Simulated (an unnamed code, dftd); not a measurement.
Species: BHCl$_{2}$, charge 0, singlet. BHCl2 (dichloroborane, SMILES ClBCl).
B3LYP-D3(BJ)/def2-TZVP minimum from the unnamed code:
```xyz
4

B     -0.5037    -0.3164    -0.3712
H     -1.3524    -0.8497    -0.9967
Cl    -0.3567     1.4186    -0.4260
Cl     0.5844    -1.2755     0.5938
```
Charge 0, spin multiplicity 1.

Property: enthalpy of formation at 298 K (by atomisation, with harmonic B3LYP-D3(BJ) thermal terms and the atoms' measured values of the G2/97 table; no spin-orbit terms), in kJ/mol. Open shells are spin-unrestricted; no spin-orbit coupling. Cores are frozen in correlated methods. Rows without X2C or -DK are non-relativistic. CBS(X,Y): correlation extrapolated as X^-3, Hartree-Fock from the larger set (Q,5: extrapolated as (X+1)exp(-9√X)). A bracket is a step between two methods taken in the basis named. The functionals are non-relativistic, so their misses hold any scalar relativity. Double hybrids freeze cores in their MP2 part. 'core' is core correlation in cc-pwCVTZ (1s frozen past Ne), 'X2C' scalar relativity in cc-pVTZ-DK, both at CCSD(T). For partners of very few electrons the exact lower level stands in for a higher one.

| level | program | enthalpy of formation at 298 K (kJ/mol) | difference against the last row |
|---|---|---|---|
| HF/cc-pV(T+d)Z | unnamed code | 39.3 | 293.7 |
| HF/cc-pV(Q+d)Z | unnamed code | 38.3 | 292.7 |
| HF/cc-pV(5+d)Z | unnamed code | 37.8 | 292.2 |
| PBE-D3(BJ)/def2-TZVPD | unnamed code + dftd3 | -289.4 | -35.0 |
| PBE/def2-TZVPD | unnamed code | -281.9 | -27.5 |
| PBE0-D4/def2-TZVPD | unnamed code + dftd4 | -270.2 | -15.8 |
| B2PLYP/def2-TZVPD | unnamed code | -236.6 | 17.8 |
| MP2/CBS(cc-pV(T+d)Z,cc-pV(Q+d)Z) | unnamed code | -301.3 | -46.9 |
| MP2/CBS(cc-pV(Q+d)Z,cc-pV(5+d)Z) | unnamed code | -304.2 | -49.8 |
| CCSD(T)/cc-pV(T+d)Z | unnamed code | -210.8 | 43.6 |
| CCSD(T)/CBS(cc-pV(T+d)Z,cc-pV(Q+d)Z) | unnamed code | -248.8 | 5.6 |
| CCSDT(Q)/cc-pV(D+d)Z | unnamed code | -158.6 | 95.8 |
| CCSD(T)/CBS(cc-pV(Q+d)Z,cc-pV(5+d)Z) + [CCSDT(Q) - CCSD(T)]/cc-pV(D+d)Z + core + X2C | unnamed code | -255.4 | -1.0 |
| CCSD(T)/CBS(cc-pV(Q+d)Z,cc-pV(5+d)Z) + [CCSDT(Q) - CCSD(T)]/cc-pV(T+d)Z + core + X2C | unnamed code | -254.4 | 0.0 |
